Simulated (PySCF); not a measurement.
GaH₅OS, neutral, multiplicity 1. Atoms are numbered in the order given.

```xyz
8

Ga     0.7024     0.5345     0.0376
H      1.0682     0.8361     1.5356
H      1.6230    -0.0530    -1.0841
O     -0.7794     1.3698    -0.6367
H     -1.1847     1.9957    -0.0233
S     -0.9224    -1.7118     0.2918
H     -1.7112    -0.7397    -0.2363
H     -0.5751    -2.1768    -0.9303
```

Coordinates come from a B3LYP-D3(BJ)/def2-SVP optimisation.

Method: TDA-M06-2X/def2-SVPD run with PySCF.

Vertical excitations. Isolated molecule, no solvent.

| state | energy (eV) | λ (nm) | f | main pairs |
|---|---|---|---|---|
| S1 | 6.37 | 195 | 0.015 | HOMO→LUMO+2 18 %, HOMO−1→LUMO+2 17 %, HOMO→LUMO 15 %, HOMO−1→LUMO 10 % |
| S2 | 6.60 | 188 | 0.001 | HOMO→LUMO+1 55 %, HOMO−1→LUMO+1 17 %, HOMO→LUMO 9 % |
| S3 | 6.93 | 179 | 0.035 | HOMO→LUMO 46 %, HOMO→LUMO+1 14 %, HOMO−1→LUMO+1 7 % |
| S4 | 7.14 | 174 | 0.085 | HOMO−1→LUMO 23 %, HOMO→LUMO+2 22 %, HOMO−1→LUMO+1 21 %, HOMO→LUMO+1 6 % |
| S5 | 7.30 | 170 | 0.048 | HOMO−1→LUMO 30 %, HOMO−1→LUMO+1 29 %, HOMO→LUMO 15 %, HOMO−1→LUMO+2 8 % |
| S6 | 7.58 | 164 | 0.201 | HOMO→LUMO+3 28 %, HOMO→LUMO+2 17 %, HOMO−1→LUMO 11 %, HOMO→LUMO+1 9 % |
| S7 | 7.72 | 161 | 0.056 | HOMO−1→LUMO+2 31 %, HOMO−3→LUMO 10 %, HOMO−1→LUMO+3 9 %, HOMO−1→LUMO+1 7 % |
| S8 | 7.80 | 159 | 0.034 | HOMO−2→LUMO+1 51 %, HOMO−3→LUMO+1 13 %, HOMO−2→LUMO 9 % |
| S9 | 8.00 | 155 | 0.043 | HOMO−3→LUMO 26 %, HOMO→LUMO+3 22 %, HOMO→LUMO+2 8 %, HOMO−1→LUMO+3 7 % |
| S10 | 8.24 | 151 | 0.029 | HOMO→LUMO+3 22 %, HOMO−2→LUMO 22 %, HOMO→LUMO+4 11 %, HOMO−1→LUMO+2 9 % |
| T1 | 6.02 | 206 | 0 | HOMO→LUMO 20 %, HOMO−1→LUMO+2 13 %, HOMO→LUMO+2 13 %, HOMO→LUMO+1 10 % |
| T2 | 6.19 | 200 | 0 | HOMO→LUMO+1 45 %, HOMO−1→LUMO+1 17 %, HOMO−1→LUMO 9 % |
| T3 | 6.55 | 189 | 0 | HOMO→LUMO 26 %, HOMO−1→LUMO+1 18 %, HOMO→LUMO+1 13 %, HOMO−1→LUMO 8 % |
| T4 | 6.69 | 185 | 0 | HOMO−1→LUMO+1 33 %, HOMO−1→LUMO 14 %, HOMO−1→LUMO+2 9 %, HOMO→LUMO+2 8 % |
Triplets are in the Tamm–Dancoff approximation.
